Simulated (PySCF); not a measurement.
Job file and geometry (Å, from GFN2-xTB) of an NMR shielding run on SMILES C=C[Si@H](NC)C(=C)Br, C5H10BrNSi, GIAO PBE0/pcSseg-1 NMR shielding, non-relativistic, gas phase (PySCF); density fitting, a coarse starting grid and PySCF grid level 2 are the driver's defaults:

```
$ OMP_NUM_THREADS=1 python probes_run.py task.json out

{"job": {"kind": "nmr", "xc": "PBE0", "basis": "pcSseg-1"}, "charge": 0, "multiplicity": 1}
C     -2.020141    -1.935345    -0.099312
C     -1.657121    -0.999535    -0.960984
Si    -0.059028    -0.008926    -0.897874
N      1.003235    -0.765331     0.220739
C      2.323353    -0.268096     0.535862
C     -0.448458     1.710240    -0.189839
C     -0.272745     2.143747     1.044578
Br    -1.252126     2.891164    -1.478166
H     -1.391870    -2.217463     0.729981
H     -2.960152    -2.460996    -0.175599
H     -2.333781    -0.754278    -1.769390
H      0.460451     0.211515    -2.259663
H      0.973926    -1.772625     0.260586
H      2.310095     0.818514     0.502569
H      3.082415    -0.623017    -0.168743
H      2.611206    -0.584297     1.540636
H      0.166419     1.487151     1.776742
H     -0.544438     3.133896     1.376219
```

Task: What does the program print?

Result: 
```
coarse grid: 69488 points
cycle   1  E = -3113.8222053966  dE = -4.326e-01  |g| = 8.279e-01  |ddm| = 3.953e+00
cycle   2  E = -3113.7988644158  dE =  2.334e-02  |g| = 6.810e-01  |ddm| = 9.498e-01
cycle   3  E = -3113.8743853012  dE = -7.552e-02  |g| = 2.245e-01  |ddm| = 7.629e-01
cycle   4  E = -3113.8855920290  dE = -1.121e-02  |g| = 6.018e-02  |ddm| = 2.466e-01
cycle   5  E = -3113.8863545490  dE = -7.625e-04  |g| = 1.954e-02  |ddm| = 5.787e-02
cycle   6  E = -3113.8864458765  dE = -9.133e-05  |g| = 5.444e-03  |ddm| = 2.020e-02
cycle   7  E = -3113.8864532429  dE = -7.366e-06  |g| = 9.417e-04  |ddm| = 5.358e-03
final grid: 145752 points
cycle   8  E = -3113.8864717064  dE =  4.449e-08  |g| = 1.137e-03  |ddm| = 3.071e-03
cycle   9  E = -3113.8864712439  dE =  4.625e-07  |g| = 1.739e-03  |ddm| = 2.586e-03
cycle  10  E = -3113.8864720448  dE = -8.009e-07  |g| = 2.623e-04  |ddm| = 1.560e-03
cycle  11  E = -3113.8864720624  dE = -1.757e-08  |g| = 3.216e-05  |ddm| = 2.238e-04
cycle  12  E = -3113.8864720626  dE = -1.864e-10  |g| = 1.119e-05  |ddm| = 3.123e-05
converged SCF energy = -3113.8864720626

GIAO shielding tensors (ppm)
atom      isotropic    diamagn.    paramagn.     s11        s22        s33       span
  0 C       46.563     254.951    -208.388    -80.152     47.998    171.843    251.995
  1 C       45.298     262.568    -217.269    -73.204     33.014    176.085    249.290
  2 Si     382.543     882.536    -499.993    351.021    375.274    421.335     70.314
  3 N      250.029     324.424     -74.395    221.657    242.899    285.532     63.875
  4 C      156.052     242.481     -86.429    132.510    148.602    187.043     54.533
  5 C       32.504     261.527    -229.023    -74.118     50.902    120.728    194.845
  6 C       49.049     253.842    -204.793    -71.391     66.705    151.832    223.223
  7 Br    2027.542    3122.068   -1094.526   1438.647   1801.129   2842.850   1404.203
  8 H       25.601      34.028      -8.427     22.031     24.169     30.603      8.571
  9 H       25.273      28.310      -3.037     22.353     24.444     29.020      6.667
 10 H       25.172      30.228      -5.056     22.732     24.165     28.619      5.887
 11 H       26.623      29.758      -3.136     22.487     26.699     30.683      8.196
 12 H       31.531      34.868      -3.337     21.526     30.941     42.127     20.601
 13 H       28.943      30.058      -1.115     23.999     29.493     33.337      9.338
 14 H       28.804      27.567       1.236     23.468     26.407     36.536     13.068
 15 H       28.802      28.471       0.331     23.764     26.388     36.253     12.489
 16 H       25.270      33.737      -8.467     22.280     23.591     29.939      7.660
 17 H       25.068      29.706      -4.638     21.465     22.984     30.755      9.290
```

Relativistic effects, spin–orbit coupling among them, are left out; they matter for Br and for the light atoms bonded to it.

Size and cost of the density-fitted run: 217 basis functions, 50 s wall time on 1 thread of an Arm Neoverse V1, shared host; peak memory 1.1 GiB.
